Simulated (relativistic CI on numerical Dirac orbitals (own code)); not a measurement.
**Forbidden transitions in Fm58+**

Method of calculation: Dirac-Coulomb-Breit CI, KLI orbitals optimised for each configuration, a model potential for QED, unscaled Slater integrals (own radial code, finite nucleus).

Configuration list (outside the closed core [Ar] 3d10): 4s2 4p6 4d6, 4s2 4p6 4d5 4f, 4s2 4p5 4d7, 4s2 4p4 4d8, 4s 4p6 4d7, 4s 4p6 4d6 4f, 4p6 4d8, 4s2 4p6 4d5 5s, 4s 4p5 4d8, 4s2 4p6 4d5 5d, 4s2 4p4 4d7 5s, 4s2 4p6 4d4 5s2, 4s2 4p6 4d5 6s, 4s 4p6 4d6 5s, 4p6 4d7 5s, 4s 4p6 4d5 5s2. Levels of other configurations are missing.

| λ vac (nm) | Lower | Upper | Type | A (s⁻¹) | gf | Branching (%) |
| --- | --- | --- | --- | --- | --- | --- |
| 12.028 | 4s2 4p6 4d6 3F_4 [1] | 4s2 4p6 4d6 3F_3 [15] | M1 | 5.99e+05 | 9.09e-06 | 41.8 |
| 12.434 | 4s2 4p6 4d6 5D_3 [4] | 4s2 4p6 4d6 3F_2 [25] | M1 | 7.93e+05 | 9.19e-06 | 12.9 |
| 12.488 | 4s2 4p6 4d6 5D_3 [4] | 4s2 4p6 4d6 1G_4 [24] | M1 | 4.74e+05 | 9.98e-06 | 8.9 |
| 12.582 | 4s2 4p6 4d6 3P_2 [2] | 4s2 4p6 4d6 3F_3 [15] | M1 | 8.26e+05 | 1.37e-05 | 57.6 |
| 12.598 | 4s2 4p6 4d6 3P_2 [2] | 4s2 4p6 4d6 1D_2 [14] | M1 | 4.44e+05 | 5.28e-06 | 92.8 |
| 12.881 | 4s2 4p6 4d6 5D_4 [5] | 4s2 4p6 4d6 3F_3 [22] | M1 | 5.09e+05 | 8.86e-06 | 6.8 |
| 13.157 | 4s2 4p6 4d6 5D_1 [6] | 4s2 4p6 4d6 3D_1 [23] | M1 | 3.23e+06 | 2.52e-05 | 35.0 |
| 13.246 | 4s2 4p6 4d6 3F_4 [1] | 4s2 4p6 4d6 3D_3 [10] | M1 | 1.64e+06 | 3.01e-05 | 69.8 |
| 13.297 | 4s2 4p6 4d6 3G_5 [7] | 4s2 4p6 4d6 1G_4 [24] | M1 | 3.55e+06 | 8.46e-05 | 66.6 |
| 13.409 | 4s2 4p6 4d6 5D_4 [5] | 4s2 4p6 4d6 3H_5 [20] | M1 | 4.06e+05 | 1.20e-05 | 6.0 |
| 13.592 | 4s2 4p6 4d6 5D_3 [4] | 4s2 4p6 4d6 5D_3 [19] | M1 | 4.47e+06 | 8.67e-05 | 41.3 |
| 13.679 | 4s2 4p6 4d6 5D_4 [5] | 4s2 4p6 4d6 5D_3 [19] | M1 | 3.65e+06 | 7.17e-05 | 33.7 |
| 13.765 | 4s2 4p6 4d6 3F_2 [9] | 4s2 4p6 4d6 3F_2 [25] | M1 | 2.98e+06 | 4.23e-05 | 48.5 |
| 13.851 | 4s2 4p6 4d6 3G_5 [7] | 4s2 4p6 4d6 1I_6 [21] | M1 | 1.14e+06 | 4.27e-05 | 29.9 |
| 13.888 | 4s2 4p6 4d6 5D_4 [5] | 4s2 4p6 4d6 3H_4 [18] | M1 | 8.92e+06 | 2.32e-04 | 79.3 |
| 13.921 | 4s2 4p6 4d6 3P_2 [2] | 4s2 4p6 4d6 3D_3 [10] | M1 | 6.88e+05 | 1.40e-05 | 29.4 |
| 13.927 | 4s2 4p6 4d6 3H_6 [8] | 4s2 4p6 4d6 1I_6 [21] | M1 | 2.67e+06 | 1.01e-04 | 69.8 |
| 13.967 | 4s2 4p6 4d6 3D_3 [10] | 4s2 4p6 4d6 3F_2 [25] | M1 | 1.76e+06 | 2.57e-05 | 28.6 |
| 13.977 | 4s2 4p6 4d6 3F_4 [1] | 4s2 4p6 4d6 3G_5 [7] | M1 | 1.40e+06 | 4.51e-05 | 99.4 |
| 14.034 | 4s2 4p6 4d6 3D_3 [10] | 4s2 4p6 4d6 1G_4 [24] | M1 | 8.79e+05 | 2.33e-05 | 16.5 |
| 14.127 | 4s2 4p6 4d6 3P_2 [2] | 4s2 4p6 4d6 3F_2 [9] | M1 | 4.05e+06 | 6.06e-05 | 99.8 |
| 14.194 | 4s2 4p6 4d6 3F_2 [9] | 4s2 4p6 4d6 3D_1 [23] | M1 | 1.36e+06 | 1.23e-05 | 14.7 |
| 14.220 | 4s2 4p6 4d6 3F_2 [9] | 4s2 4p6 4d6 3F_3 [22] | M1 | 1.97e+06 | 4.18e-05 | 26.3 |
| 14.252 | 4s2 4p6 4d6 3G_5 [7] | 4s2 4p6 4d6 3H_5 [20] | M1 | 1.79e+06 | 6.00e-05 | 26.5 |
| 14.334 | 4s2 4p6 4d6 3H_6 [8] | 4s2 4p6 4d6 3H_5 [20] | M1 | 3.53e+06 | 1.20e-04 | 52.3 |
| 14.435 | 4s2 4p6 4d6 3D_3 [10] | 4s2 4p6 4d6 3F_3 [22] | M1 | 2.98e+06 | 6.51e-05 | 39.6 |
| 14.454 | 4s2 4p6 4d6 5D_3 [4] | 4s2 4p6 4d6 5D_2 [16] | M1 | 1.06e+07 | 1.67e-04 | 72.9 |
| 14.472 | 4s2 4p6 4d6 3P_0 [3] | 4s2 4p6 4d6 3P_1 [12] | M1 | 2.90e+06 | 2.73e-05 | 92.2 |
| 14.693 | 4s2 4p6 4d6 5D_1 [6] | 4s2 4p6 4d6 5D_0 [17] | M1 | 1.59e+07 | 5.14e-05 | 96.7 |
| 14.794 | 4s2 4p6 4d6 3G_5 [7] | 4s2 4p6 4d6 3H_4 [18] | M1 | 1.60e+06 | 4.74e-05 | 14.3 |
| 14.896 | 4s2 4p6 4d6 3F_4 [1] | 4s2 4p6 4d6 5D_4 [5] | M1 | 6.39e+06 | 1.91e-04 | 100.0 |
| 14.934 | 4s2 4p6 4d6 5D_1 [6] | 4s2 4p6 4d6 5D_2 [16] | M1 | 3.47e+06 | 5.81e-05 | 23.8 |
| 15.000 | 4s2 4p6 4d6 3F_4 [1] | 4s2 4p6 4d6 5D_3 [4] | M1 | 5.40e+06 | 1.28e-04 | 73.4 |
| 15.199 | 4s2 4p6 4d6 3F_2 [9] | 4s2 4p6 4d6 5D_3 [19] | M1 | 1.56e+06 | 3.78e-05 | 14.4 |
| 15.237 | 4s2 4p6 4d6 3P_0 [11] | 4s2 4p6 4d6 3D_1 [23] | M1 | 1.77e+06 | 1.85e-05 | 19.2 |
| 15.330 | 4s2 4p6 4d6 3P_2 [2] | 4s2 4p6 4d6 5D_1 [6] | M1 | 7.33e+06 | 7.75e-05 | 86.0 |
| 15.445 | 4s2 4p6 4d6 3D_3 [10] | 4s2 4p6 4d6 5D_3 [19] | M1 | 5.46e+05 | 1.37e-05 | 5.0 |
| 15.712 | 4s2 4p6 4d6 3D_3 [10] | 4s2 4p6 4d6 3H_4 [18] | M1 | 4.56e+05 | 1.52e-05 | 4.1 |
| 15.721 | 4s2 4p6 4d6 3F_3 [15] | 4s2 4p6 4d6 1G_4 [24] | M1 | 2.92e+05 | 9.73e-06 | 5.5 |
| 15.871 | 4s2 4p6 4d6 3P_2 [2] | 4s2 4p6 4d6 5D_3 [4] | M1 | 1.96e+06 | 5.17e-05 | 26.6 |
| 15.960 | 4s2 4p6 4d6 3P_1 [12] | 4s2 4p6 4d6 3D_1 [23] | M1 | 1.46e+06 | 1.67e-05 | 15.8 |
| 16.094 | 4s2 4p6 4d6 1G_4 [13] | 4s2 4p6 4d6 3F_3 [22] | M1 | 1.69e+06 | 4.60e-05 | 22.5 |
| 16.166 | 4s2 4p6 4d6 1D_2 [14] | 4s2 4p6 4d6 3D_1 [23] | M1 | 1.38e+06 | 1.62e-05 | 14.9 |
| 16.927 | 4s2 4p6 4d6 1G_4 [13] | 4s2 4p6 4d6 3H_5 [20] | M1 | 1.01e+06 | 4.78e-05 | 15.0 |
| 17.938 | 4s2 4p6 4d6 3P_0 [3] | 4s2 4p6 4d6 5D_1 [6] | M1 | 1.19e+06 | 1.72e-05 | 14.0 |

Terms are leading LS components. Brackets give the number of a level in order of energy, since labels repeat. The list gives strong lines, with weight on those to low levels, among the lowest 200 of 2774 levels, so that lines to higher ones, which can be the strongest, are missing. Levels whose partners in the same complex of configurations lie outside the list can be far off, and so can their lines. Rates are taken at the computed energies, electric ones in the length gauge.

At this charge energies of transitions that change n are usually good to better than 1 %, and those within a shell (Δn = 0) to a few per cent.

Task: From the table, what is the radiative lifetime of 4s2 4p6 4d6 3D_1?

Result: The listed rates from this level add up to about 9.19e+06 s⁻¹, 100 % of its decay; with all channels τ = 1.08e-07 s.

LS names give the leading component of a level, which can be under half, so a name can repeat, a term be missing and a line seem to break the LS rules.

Cost: the run behind this took 3.2 s of wall time on one thread (processor not recorded).
